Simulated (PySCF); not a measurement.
Simulated characterisation data

Theoretical values (PySCF): σ from GIAO-PBE0/pcSseg-1, GFN2-xTB geometry. One computed conformer, no solvent model, non-relativistic, one averaged value for each set of equivalent atoms.

Scale: $^{1}$H (31.72 ppm), $^{13}$C (186.93 ppm) vs TMS (reference shieldings calculated alike). Splittings of carbon signals by F and P are missing where no couplings were computed. Where no couplings were computed, multiplicities follow the n + 1 count of equivalent neighbours, and m marks all less simple cases (inequivalent or close neighbours, rings, F or P nearby). Shifts are as computed. Against solution values, carbons near 30 ppm lie about +3 ppm off and those near 130 ppm about +5 ppm; carbons on Cl a further +6 ppm. Of 1309 compounds with measured shifts, 239 miss one by over three times the rms of a fit or turn the order of signals round; such compounds aren't used in these exercises. Carbons bonded to Cl come out too deshielded. OH and NH positions are gas-phase values without hydrogen bonding to other molecules.

**1.** `[SiH2]1C(=O)C(Cl)=CC(=O)C1`, C₅H₅ClO₂Si. $^{1}$H NMR (500 MHz, computed): δ 7.37 (s, 1H), 4.50 (m, 2H), 2.79 (m, 2H). $^{13}$C{$^{1}$H} NMR (computed): δ 221.5 (C), 198.1 (C), 161.4 (C), 148.7 (CH), 37.1 (CH2).

**2.** `CC(=O)O[Si@@](C)(N)[SiH3]`, C₃H₁₁NO₂Si₂. $^{1}$H NMR (500 MHz, computed): δ 3.44 (s, 3H), 2.17 (s, 3H), 0.38 (br s, 2H), 0.29 (s, 3H). $^{13}$C{$^{1}$H} NMR (computed): δ 179.9 (C), 24.6 (CH3), 2.4 (CH3).

**3.** SMILES C=C[Si@](O)(C=O)[SiH2]F, C₃H₇FO₂Si₂. $^{1}$H NMR (500 MHz, computed): δ 12.26 (m, 1H), 6.70 (m, 1H), 6.52 (m, 1H), 6.31 (m, 1H), 5.65 (m, 1H), 5.60 (m, 1H), 2.15 (br s, 1H). $^{13}$C{$^{1}$H} NMR (computed): δ 248.7 (CH), 145.1 (CH2), 139.1 (CH).

Cost: 3 timed runs behind this (PBE0/pcSseg-1 NMR shielding; inputs of 14 to 19 atoms) took 47 to 65 s of wall time each, on one thread of Arm Neoverse N1. The hosts were shared with other jobs.
